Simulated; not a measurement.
Species: Br+. Configuration: [Ar] 3d10 4s1.75 4p4 5p0.25 (fractional occupations, a model configuration).

Method: scalar-relativistic Kohn-Sham, PBE, spin-polarised, spherical densities, finite nucleus; open shells are filled with parallel spins first; Fermi nuclear charge, rms radius 4.1629 fm; computed with a radial shooting solver on a logarithmic mesh with Libxc functionals.

Energy parts (eV):
total: -70905.397
kinetic: 72439.501
electron-nucleus: -170542.968
Hartree: 29694.030
exchange-correlation: -2495.960

Orbitals (lengths in bohr, moments of r in powers of bohr; r(max) is where P^2 peaks):
| orbital | occ. | eigenvalue (eV) | r(max) |
|---|---|---|---|
| 1s up | 1 | -13331.43 | 0.02791 |
| 1s down | 1 | -13331.27 | 0.02791 |
| 2s up | 1 | -1746.457 | 0.1592 |
| 2s down | 1 | -1746.365 | 0.1592 |
| 2p up | 3 | -1541.982 | 0.1274 |
| 2p down | 3 | -1541.832 | 0.1274 |
| 3s up | 1 | -251.4413 | 0.4840 |
| 3s down | 1 | -251.2245 | 0.4841 |
| 3p up | 3 | -186.8705 | 0.4811 |
| 3p down | 3 | -186.6267 | 0.4812 |
| 3d up | 5 | -80.1042 | 0.4310 |
| 3d down | 5 | -79.7879 | 0.4310 |
| 4s up | 1 | -32.9931 | 1.406 |
| 4s down | 0.75 | -30.8050 | 1.396 |
| 4p up | 3 | -19.8500 | 1.612 |
| 4p down | 1 | -17.7120 | 1.612 |
| 4d up | 0 | -4.9355 | 2.741 |
| 5s up | 0 | -6.6245 | 4.039 |
| 5p up | 0.25 | -4.4110 | 5.153 |

The highest occupied level is 5p up at -4.411 eV. The configuration is held as typed, so some empty levels lie below it. The electron density at the nucleus is 4.498e+04 e/bohr^3 (large components only). The spin density at the nucleus is 9.063 e/bohr^3 (1s -0.212, 2s 0.109, 3s 0.069, 4s 9.097).

Run time: the calculation behind this took 0.24 s on one thread (processor not recorded).
